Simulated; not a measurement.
Geometry optimisation, DFT PBE, scalar-relativistic, plane waves, PAW.

Input:

```yaml
accuracy: low
crystal:
  lattice:
    - [5.727565, 0.0, 0.0]
    - [4.295674, 7.440325, 0.0]
    - [0.0, 0.0, 20.014806]
  atoms:
    - { symbol: Al, position: [0.0, 0.0, 0.049963] }
    - { symbol: Al, position: [0.5, 0.0, 0.049963] }
    - { symbol: Al, position: [0.0, 0.3333333, 0.049963] }
    - { symbol: Al, position: [0.5, 0.3333333, 0.049963] }
    - { symbol: Al, position: [0.0, 0.6666667, 0.049963] }
    - { symbol: Al, position: [0.5, 0.6666667, 0.049963] }
    - { symbol: Al, position: [0.1666667, 0.1111111, 0.16679] }
    - { symbol: Al, position: [0.6666667, 0.1111111, 0.16679] }
    - { symbol: Al, position: [0.1666667, 0.4444444, 0.16679] }
    - { symbol: Al, position: [0.6666667, 0.4444444, 0.16679] }
    - { symbol: Al, position: [0.1666667, 0.7777778, 0.16679] }
    - { symbol: Al, position: [0.6666667, 0.7777778, 0.16679] }
    - { symbol: Al, position: [-0.1666667, 0.2222222, 0.2836169] }
    - { symbol: Al, position: [0.3333333, 0.2222222, 0.2836169] }
    - { symbol: Al, position: [-0.1666667, 0.5555556, 0.2836169] }
    - { symbol: Al, position: [0.3333333, 0.5555556, 0.2836169] }
    - { symbol: Al, position: [-0.1666667, 0.8888889, 0.2836169] }
    - { symbol: Al, position: [0.3333333, 0.8888889, 0.2836169] }
    - { symbol: Al, position: [0.0, 0.0, 0.4004438] }
    - { symbol: Al, position: [0.5, 0.0, 0.4004438] }
    - { symbol: Al, position: [0.0, 0.3333333, 0.4004438] }
    - { symbol: Al, position: [0.5, 0.3333333, 0.4004438] }
    - { symbol: Al, position: [0.0, 0.6666667, 0.4004438] }
    - { symbol: Al, position: [0.5, 0.6666667, 0.4004438] }
    - { symbol: Cu, position: [0.8362881, 0.5616623, 0.5033677] }
basis:
  ecutwfc: 420.0
kpoints:
  mp_grid: { grid: [2, 2, 1] }
hamiltonian:
  xc: pbe
  pseudopotentials: { kind: paw, paw: { folder: soft_1 } }
scf:
  occupations: { method: fermi_dirac, width: 0.1 }
  lower_state_search: "off"
relax:
  f_tol: 0.08
  max_steps: 25
  adjacent_minimum: "off"
  constraints: [{ sites: [0, 1, 2, 3, 4, 5] }]
```

Launched with:

```bash
$ dft run input.yaml --threads 1 --pin off --max-ram 3072MiB --backend cpu --events-out ev --progress --plain --runs-dir out
```

Question: Where does it end, and by what steps?

Answer: It converged. Limits of this set-up: coarse k mesh, thin slab, slab without dipole correction, low accuracy level. After 3 steps the energy has fallen by 0.363 eV; Al21 moved furthest, 0.37 Å.

```tsv
step	energy less start (eV)	largest force component (eV/Å)	accepted
0	0.0000	1.170	yes
1	-0.2984	0.545	yes
2	-0.3568	0.148	yes
3	-0.3633	0.023	yes
```

```xyz
25
Lattice="5.7276 0.0000 0.0000 4.2957 7.4403 0.0000 0.0000 0.0000 20.0148" Properties=species:S:1:pos:R:3
Al 0.000 0.000 1.000
Al 2.864 0.000 1.000
Al 1.432 2.480 1.000
Al 4.296 2.480 1.000
Al 2.864 4.960 1.000
Al 5.728 4.960 1.000
Al 1.417 0.749 3.430
Al 4.277 0.756 3.439
Al 2.817 3.233 3.423
Al 5.728 3.232 3.432
Al 4.275 5.723 3.418
Al 7.142 5.701 3.440
Al -0.012 1.553 5.754
Al 2.804 1.566 5.770
Al 1.390 4.038 5.835
Al 4.258 4.047 5.744
Al 2.820 6.542 5.747
Al 5.704 6.528 5.757
Al -0.053 -0.148 8.140
Al 2.809 -0.162 8.179
Al 1.378 2.228 8.274
Al 4.231 2.302 8.161
Al 2.866 4.839 8.199
Al 5.624 4.846 8.205
Cu 7.110 4.002 9.897
```

The run took 28 s on 1 thread of Intel(R) Xeon(R) 6975P-C (Granite Rapids), on a shared host, peak memory 1 GiB.
